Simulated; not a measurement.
The input (input.yaml):

```yaml
crystal:
  periodic: [false, false, false]
  atoms:
    - { symbol: Ge, position_ang: [0.0, 0.0, 0.0] }
    - { symbol: H, position_ang: [0.0, 0.0, 1.9] }
    - { symbol: F, position_ang: [1.5842, 0.0, -0.5594] }
    - { symbol: Cl, position_ang: [-1.0456, 1.8115, -0.7393] }
    - { symbol: F, position_ang: [-0.7913, -1.3709, -0.5594] }
    - { symbol: "N", position_ang: [0.8285, 1.9267, 0.6969] }
    - { symbol: H, position_ang: [1.668, 1.9396, 1.3439] }
    - { symbol: H, position_ang: [0.3863, 2.8379, 0.3841] }
    - { symbol: H, position_ang: [0.4047, 0.9412, 1.831] }
basis:
  gaussian: { orbitals: def2-SVP }
hamiltonian:
  xc: r2scan
relax:
  f_tol: 0.15
  max_steps: 25
  restrain:
    - { distance: [0, 5], at: 1.91, k: 30.0 }
    - { distance: [8, 1], at: 0.66, k: 30.0 }
    - { distance: [0, 1], at: 2.75, k: 30.0 }
    - { distance: [8, 5], at: 2.26, k: 30.0 }
```

Launched with:

```bash
$ dft run input.yaml --threads 4 --pin off --max-ram 5120MiB --backend cpu --events-out ev --progress --plain --runs-dir out
```

Hardware: 4 threads of Arm Neoverse V2 (shared host).

Roughly how long does this run take, and how much memory?

27 s, with a peak of 0.2 GiB, for 11 ionic steps.
